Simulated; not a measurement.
Polarisabilities and homonuclear dispersion coefficients (atomic units). Calculated with a radial shooting solver on a logarithmic mesh with Libxc functionals: scalar-relativistic Kohn-Sham, exchange-only LDA, spin-unpolarised, spherical densities, finite nucleus; Fermi nuclear charge, rms radius of each element as measured or else 0.836 A^(1/3) + 0.57 fm. Response by self-consistent Sternheimer equations with the Hartree and adiabatic exchange-only LDA kernel, the relativistic mass of each level held fixed and spin-orbit coupling left out. For heavy and open-shell atoms this level of theory can miss by tens of per cent. "Uncoupled" leaves out the induced potential. Quadrupole and octupole values are given only where no p, d or f shell is open.

| species | configuration | alpha1 (bohr^3) | alpha1, uncoupled | alpha2 (bohr^5) | alpha3 (bohr^7) | C6 | C8 | recommended alpha1 |
|---|---|---|---|---|---|---|---|---|
| Rb3+ | [Ar] 3d10 4s2 4p4 | 5.040 | 8.050 | - | - | 20.75 | - | - |
| Zr+ | [Kr] 4d2 5s1 | 57.18 | 96.04 | - | - | 487.6 | - | - |
| Ca | [Ar] 4s2 | 160.6 | 311.8 | 3822 | 106700 | 2219 | 274100 | 160.8 +/- 4 |
| Bi | [Hg] 6p3 | 66.92 | 102.5 | - | - | 826.8 | - | 48 +/- 4 |
| V | [Ar] 3d3 4s2 | 85.98 | 170.2 | - | - | 927.5 | - | 87 +/- 10 |
| Ir+ | [Xe] 4f14 5d7 6s1 | 25.29 | 46.92 | - | - | 208.9 | - | - |
| Ba+ | [Xe] 6s1 | 112.2 | 166.9 | 3682 | 42290 | 1177 | 122300 | - |

Recommended values: Schwerdtfeger and Nagle, table of static dipole polarisabilities (2023 update), measured or computed.

Beside tabulated values, note that spin-unpolarised runs miss the spin-polarisation part of the exchange energy of open shells.

Run times: 7 timed runs behind this took 0.23 to 2.5 s of wall time each (median 0.53 s), on one thread (processor not recorded).
